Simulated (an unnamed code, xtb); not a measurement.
# Two isomers of C3H5BN2

Structure I is `Bn1cccn1`, a singlet and structure II is `Bc1cc[nH]n1`, a singlet. Both are isolated molecules in the gas phase, relaxed with B3LYP-D3(BJ)/def2-SVP; the shapes shown needn't be the lowest conformers.

I (Å):

```xyz
11

C    -1.3190    0.4327    0.4775
C    -1.8876   -0.6458    1.0944
C    -2.8600   -1.1208    0.1509
B    -1.6610    1.5659   -1.7519
N    -1.9292    0.5775   -0.7612
N    -2.8827   -0.3976   -0.9430
H    -2.2860    1.5440   -2.7724
H    -0.8086    2.3757   -1.4992
H    -0.5366    1.1187    0.7934
H    -1.6555   -1.0507    2.0763
H    -3.5343   -1.9715    0.2578
```

II (Å):

```xyz
11

C    -1.7977    0.5512   -0.7326
C    -1.9910    0.6945    0.6806
C    -2.3567   -0.5529    1.1347
B    -1.3854    1.6012   -1.7665
N    -2.3678   -1.3575    0.0264
N    -2.0417   -0.7331   -1.0924
H    -1.2708    1.2989   -2.9268
H    -1.1750    2.7368   -1.4135
H    -1.8720    1.6022    1.2672
H    -2.6050   -0.9353    2.1221
H    -2.5948   -2.3461   -0.0047
```

Quicker runs give these differences E(II) − E(I): GFN2-xTB +1.032 eV; HF/STO-3G +1.174 eV (at GFN2-xTB geometries); r2SCAN-D4/def2-SVP +0.742 eV (at GFN2-xTB geometries).

**Question.** Estimate E(II) − E(I) at the level CCSD(T)/def2-SVP + ΔMP2/def2-TZVPP.

**Answer.** Calculated at CCSD(T)/def2-SVP + ΔMP2/def2-TZVPP: E(II) − E(I) = +0.845 eV, so structure I lies lower.

Level by level:

```json
{"level": "GFN2-xTB", "geometry": "GFN2-xTB", "E(II) − E(I) (eV)": "+1.032", "departure from the last row (eV)": "+0.187", "job, with rough time for the two": "optimisation"}
{"level": "HF/STO-3G", "geometry": "GFN2-xTB", "E(II) − E(I) (eV)": "+1.174", "departure from the last row (eV)": "+0.329", "job, with rough time for the two": "single point, 1.1 s"}
{"level": "r2SCAN-D4/def2-SVP", "geometry": "GFN2-xTB", "E(II) − E(I) (eV)": "+0.742", "departure from the last row (eV)": "−0.103", "job, with rough time for the two": "single point, 8.1 s"}
{"level": "B3LYP-D3(BJ)/def2-SVP", "geometry": "B3LYP-D3(BJ)/def2-SVP", "E(II) − E(I) (eV)": "+0.803", "departure from the last row (eV)": "−0.042", "job, with rough time for the two": "optimisation, 64 s"}
{"level": "HF/def2-SVP", "geometry": "B3LYP-D3(BJ)/def2-SVP", "E(II) − E(I) (eV)": "+0.909", "departure from the last row (eV)": "+0.065", "job, with rough time for the two": "part of the CCSD(T) run"}
{"level": "MP2/def2-SVP", "geometry": "B3LYP-D3(BJ)/def2-SVP", "E(II) − E(I) (eV)": "+0.784", "departure from the last row (eV)": "−0.061", "job, with rough time for the two": "part of the CCSD(T) run"}
{"level": "CCSD(T)/def2-SVP", "geometry": "B3LYP-D3(BJ)/def2-SVP", "E(II) − E(I) (eV)": "+0.863", "departure from the last row (eV)": "+0.018", "job, with rough time for the two": "single point"}
{"level": "CCSD(T)/def2-SVP + ΔMP2/def2-TZVPP", "geometry": "B3LYP-D3(BJ)/def2-SVP", "E(II) − E(I) (eV)": "+0.845", "departure from the last row (eV)": "", "job, with rough time for the two": "single point, 70 s"}
```

As drawn, II has 1 C–B, 1 N–H in place of 1 B–N, 1 C–H.

None of the levels shown reverses the order. The largest departure from CCSD(T)/def2-SVP + ΔMP2/def2-TZVPP is that of HF/STO-3G, 0.329 eV. The last row adds to CCSD(T) the change of the MP2 difference between the two basis sets, here −0.018 eV.

With harmonic frequencies from B3LYP-D3(BJ)/def2-SVP (ideal gas, rigid rotor, one conformer each, 298.15 K, 1 atm): the zero-point term adds −0.009 eV; ΔH is +0.843 and ΔG +0.830 eV.

The correlated steps freeze 6 core orbitals. Codes used: unnamed code, xtb 6.7.1; the last row on 2 threads of Intel(R) Xeon(R) Processor @ 2.50GHz (Skylake/Cascade Lake) on a shared host.
